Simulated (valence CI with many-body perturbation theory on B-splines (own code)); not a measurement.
## Energy levels of Og XLVII

Computed by valence CI with perturbative core correlation (CI+MBPT): four valence electrons over a frozen Dirac-Fock core [Xe] 4f14, radial functions for each j: 7 s, 7 p, 8 d, 6 f, 4 g, 1 h, with the one-electron correlation potential Σ1 (screened to all orders), the two-electron term Σ2, the three-electron term Σ3, Breit, model QED; selected single and double excitations, second order for the rest, scaled by the run's own slope (own B-spline code, finite nucleus).

The last digits are not significant, and no measured levels were compared; by estimate large intervals hold to a few tenths of a per cent, small ones and those within an open d or f shell to about a per cent. The list stops below the first excitations out of the core. Only levels of the ground parity were solved; by the run's estimate the other parity begins above the list, which can be wrong where configurations are misplaced. The start configuration was taken from a lighter ion of the sequence.

Levels 1 to 19 of 19, with energies above the lowest level, (5d3/2^4) J=0. "Leading %" is the weight of the configuration and term that name the level; weights of strongly mixed levels are sums over their largest components and can fall short, so below about 35 % the name and the second component can differ from the true leading terms, or belong to a minority configuration. In the jj column 3d3/2^4 stands for four electrons in 3d with j = 3/2. Lifetimes count E1, E2, E3, M1 and M2 decay at the calculated energies, and are blank where another channel may lead or the interval is too uncertain; long ones can be off by a factor of two.

| No. | Configuration | Term | J | E (eV) | Leading % | Lifetime | Second component | Leading jj |
| --- | --- | --- | --- | --- | --- | --- | --- | --- |
| 1 | 5d4 | 3P | 0 | 0.00 | 62 |  | 22 % 5d4 5D | 5d3/2^4 (100 %) |
| 2 | 5d4 | 5D | 1 | 52.00 | 52 | 594 ns | 47 % 5d4 3P | 5d3/2^3 5d5/2 (100 %) |
| 3 | 5d4 | 3F | 4 | 56.69 | 27 |  | 27 % 5d4 1G | 5d3/2^3 5d5/2 (100 %) |
| 4 | 5d4 | 5D | 2 | 57.82 | 22 | 100 μs | 21 % 5d4 1D | 5d3/2^3 5d5/2 (99 %) |
| 5 | 5d4 | 3F | 3 | 58.84 | 32 |  | 20 % 5d4 3G | 5d3/2^3 5d5/2 (99 %) |
| 6 | 5d4 | 5D | 2 | 106.95 | 62 | 365 ns | 15 % 5d4 3P | 5d3/2^2 5d5/2^2 (99 %) |
| 7 | 5d4 | 5D | 0 | 107.26 | 68 | 283 ns | 25 % 5d4 1S | 5d3/2^2 5d5/2^2 (99 %) |
| 8 | 5d4 | 3H | 4 | 108.66 | 41 | 592 ns | 31 % 5d4 5D | 5d3/2^2 5d5/2^2 (100 %) |
| 9 | 5d4 | 5D | 3 | 109.06 | 47 | 592 ns | 26 % 5d4 3G | 5d3/2^2 5d5/2^2 (99 %) |
| 10 | 5d4 | 3H | 5 | 110.66 | 65 | 1.24 μs | 35 % 5d4 3G | 5d3/2^2 5d5/2^2 (100 %) |
| 11 | 5d4 | 1I | 6 | 112.08 | 57 |  | 43 % 5d4 3H | 5d3/2^2 5d5/2^2 (100 %) |
| 12 | 5d4 | 3D | 1 | 112.28 | 47 | 679 ns | 37 % 5d4 3P | 5d3/2^2 5d5/2^2 (99 %) |
| 13 | 5d4 | 3F | 3 | 113.13 | 45 | 978 ns | 25 % 5d4 3G | 5d3/2^2 5d5/2^2 (99 %) |
| 14 | 5d4 | 3G | 4 | 113.91 | 50 | 3.01 μs | 42 % 5d4 1G | 5d3/2^2 5d5/2^2 (100 %) |
| 15 | 5d4 | 3F | 2 | 114.24 | 35 | 1.94 μs | 29 % 5d4 3P | 5d3/2^2 5d5/2^2 (99 %) |
| 16 | 5d4 | 3F | 2 | 118.64 | 55 | 628 ns | 27 % 5d4 3P | 5d3/2^2 5d5/2^2 (99 %) |
| 17 | 5d4 | 3F | 4 | 120.37 | 64 | 2.28 μs | 32 % 5d4 1G | 5d3/2^2 5d5/2^2 (99 %) |
| 18 | 5d4 | 1D | 2 | 125.02 | 55 | 11.1 μs | 21 % 5d4 3P | 5d3/2^2 5d5/2^2 (99 %) |
| 19 | 5d4 | 1S | 0 | 131.20 | 60 | 2.96 μs | 39 % 5d4 3P | 5d3/2^2 5d5/2^2 (98 %) |

The ionisation energy to 5d3 2D_3/2 of the next ion comes out as 1884.5 eV. All 19 levels together are meant to be complete up to 148.80 eV.

Timing: the calculation behind this needed 59 s (wall time) on one thread of Arm Neoverse V2. The host was shared with other jobs, which can slow a run.
